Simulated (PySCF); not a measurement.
Calculation: PBE-D3(BJ)/def2-TZVP // PBE-D3(BJ)/def2-SVP run with PySCF. Isolated molecules, 0 K electronic values unless said otherwise. One relaxed conformer stands for a flexible species; it need not be the lowest. Excitations are Tamm–Dancoff values on a coarser integration grid. The basis has no diffuse functions, so Rydberg states are missing or too high.

Reference species: [Ga(F)3(NH3)] (neutral, multiplicity 1).

The T1 excitation (TDA) comes out as 6.40 eV, the S1 excitation (TDA) is 6.55 eV and the HOMO–LUMO gap comes out as 6.49 eV. The S1 oscillator strength is 0.000.

After one change: the T1 excitation (TDA) stays essentially unchanged; the S1 excitation (TDA) rises by 0.14 eV; the HOMO–LUMO gap rises by 0.07 eV; the S1 oscillator strength stays essentially unchanged.

### Question
Which change was made? The new species is one of these.
A) [Ga(F)3(O(CH3)2)]
B) [Ga(F)3(pyridine)]
C) [Ga(F)3(CH3CN)]
D) [Ga(F)3(CH3OH)]

### Answer
D, [Ga(F)3(CH3OH)]
